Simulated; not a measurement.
Input:

Input:
```yaml
crystal:
  periodic: [false, false, false]
  atoms:
    - {symbol: I, position_ang: [-0.00000000, -0.00000000, -0.99424154]}
    - {symbol: Br, position_ang: [0.00000000, 0.00000000, 1.50556576]}
basis:
  gaussian:
    orbitals: def2-TZVPD
hamiltonian:
  xc: {name: BHLYP}
total_charge: -1
magnetization: {spin_polarized: true, initial_magnetization: 1}
```

Question: Predict the final energy.

Answer: -2871.87614 Eh (BHLYP/def2-TZVPD). The basis has 116 functions.

This state (charge -1, doublet) is run at the relaxed geometry of the species with charge 0 and multiplicity 1.
